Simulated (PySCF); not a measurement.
**How the electrostatic solvation energy scales with the dielectric constant**

System: C4H10AlO, charge +1, singlet, geometry from GFN2-xTB (such geometries of metal compounds can be far from the true shape). Level: PBE/6-31G (PySCF). Sums are taken with unrounded values, so a last digit can differ.

IEF-PCM at a fixed geometry gives E(solvent) - E(gas) = -57.53 kcal/mol in methanol (ε = 32.613). Other solvents: 2-propanol (ε = 19.264), chloroform (ε = 4.7113).

Q: Estimate the other solvents by scaling with f(ε) = 1 - 1/ε (Born, for a charge).

A: f = 0.9693 for methanol; each estimate is -57.53 × f(ε)/0.9693.
| solvent | f(ε) | estimate (kcal/mol) | IEF-PCM run (kcal/mol) |
|---|---|---|---|
| 2-propanol | 0.9481 | -56.27 | -56.15 |
| chloroform | 0.7877 | -46.75 | -46.00 |
A sphere with this energy has the Born radius q²f/(2|ΔE|) = 2.80 Å. Cavity and dispersion terms are in neither column.
